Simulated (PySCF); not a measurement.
# Orbital energies and ionisation energy

Compound: C3H11B2N.
SMILES with atom numbers: `[BH2:1][CH2:2][BH:3][N:4]([CH3:5])[CH3:6]` (hydrogens: H7, H8 on B1; H9, H10 on C2; H11 on B3; H12, H13, H14 on C5; H15, H16, H17 on C6)

Structure used (PBE0-D3(BJ)/def2-SVP), in Å, numbered top down from 1:
```xyz
17
C3H11B2N angstrom
B      2.383    0.184    0.037
C      1.563   -0.815    0.876
B      0.277   -0.942   -0.064
N     -0.786   -0.033   -0.045
C     -1.947   -0.196   -0.890
C     -0.875    1.120    0.820
H      3.042   -0.185   -0.911
H      2.320    1.376    0.250
H      1.281   -0.446    1.874
H      2.010   -1.818    0.927
H      0.205   -1.845   -0.868
H     -2.083    0.678   -1.552
H     -1.835   -1.093   -1.512
H     -2.867   -0.298   -0.286
H     -1.755    1.048    1.484
H     -0.983    2.047    0.230
H      0.023    1.217    1.440
```

Level: wB97X-D/def2-SVPD (PySCF). Frontier orbitals with their largest atomic shares (Löwdin; up to four atoms above 4 %):

```
orbital  ε (eV)                           main atoms
 HOMO−3  -11.71  B1 22 %, C2 21 %, B3 16 %, H11 13 %
 HOMO−2  -10.71   B1 33 %, H7 21 %, C2 18 %, H8 11 %
 HOMO−1  -10.35  C2 28 %, B3 21 %, B1 14 %, H11 12 %
   HOMO   -9.22                                    ?
   LUMO    0.63    B1 39 %, C2 16 %, B3 13 %, H7 8 %
 LUMO+1    2.09    B3 35 %, B1 12 %, C5 10 %, C6 8 %
 LUMO+2    2.31    B1 46 %, B3 16 %, H8 7 %, H11 4 %
```

**Question.** What vertical ionisation energy does ΔSCF give, and how far is −ε(HOMO) from it?

**Answer.** ΔSCF: 9.31 eV (899 kJ/mol; threshold wavelength 133 nm); ⟨S²⟩ of the doublet left behind is 0.757, against 0.75 for a pure doublet. −ε(HOMO) is 9.22 eV, 0.09 eV below it. In exact Kohn–Sham theory the two would be equal; wB97X-D (range-separated hybrid) comes within 0.09 eV of that here.

**Question.** On which atoms does the HOMO lie?

**Answer.** N4 (boron-bound nitrogen) 47 %, B3 (three-coordinate boron) 10 %, C5 (N-methyl carbon) 9 %, C6 (N-methyl carbon) 8 %. The HOMO−1 lies 1.13 eV lower.

**Question.** How many of the 10 lowest singlet excitations (vertical TDDFT, same level) lie below the ionisation energy?

**Answer.** All 10; they run from 5.61 to 8.40 eV.

**Question.** Shift the occupied levels rigidly so that −ε(HOMO) equals the ΔSCF value. What binding energies result?

**Answer.** The shift is +0.09 eV: HOMO 9.31, HOMO−1 10.44, HOMO−2 10.80, HOMO−3 11.80 eV. A rigid shift is only a rough guide to the deeper ionisations.

Isolated species at its PBE0-D3(BJ)/def2-SVP geometry (one conformer only).

Timing: the TDDFT wB97X-D/def2-SVPD run behind this (17 atoms in its input) needed 1.7 min (wall time) on one thread of Arm Neoverse V1, with a peak memory of 1 GiB. The host was shared with other jobs.
